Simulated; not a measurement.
One change: `[SiH3]OB(S)Cl` becomes `FB(S)O[SiH3]`.

PBE0-D4/def2-TZVP geometries, multiplicity 1. Each molecule was computed in one conformer, which needn't be the lowest.

| property | `[SiH3]OB(S)Cl` |
| --- | --- |
| HOMO–LUMO gap (PBE/def2-TZVPP) / eV | 5.53 |
| HOMO–LUMO gap (ωB97M-V/def2-TZVPP) / eV | 11.61 |
| HOMO energy (PBE/def2-TZVPP) / eV | -6.76 |
| LUMO energy (ωB97M-V/def2-TZVPP) / eV | 1.42 |
| LUMO energy (PBE0/def2-TZVPP) / eV | -0.30 |
| zero-point energy (PBE0-D4/def2-TZVP) / kJ/mol | 119.3 |

Task: What does the change do to each property? (An estimate is asked.)

Result: Computed: 
| property | `FB(S)O[SiH3]` | shift |
| --- | --- | --- |
| HOMO–LUMO gap (PBE/def2-TZVPP) / eV | 5.63 | 0.10 |
| HOMO–LUMO gap (ωB97M-V/def2-TZVPP) / eV | 11.66 | 0.05 |
| HOMO energy (PBE/def2-TZVPP) / eV | -6.73 | 0.03 |
| LUMO energy (ωB97M-V/def2-TZVPP) / eV | 1.45 | 0.03 |
| LUMO energy (PBE0/def2-TZVPP) / eV | -0.23 | 0.07 |
| zero-point energy (PBE0-D4/def2-TZVP) / kJ/mol | 123.4 | 4.1 |

Wall-clock times of runs on species here (9 atoms): PBE0-D4/def2-TZVPP single point (2 runs), 3.6 to 4.5 s each; PBE0-D4/def2-TZVP vibrational analysis (2 runs), 2.2 to 3 min each. They ran on 4 threads of Arm Neoverse N1 or Arm Neoverse V1. The hosts were shared, and the program was a development build.
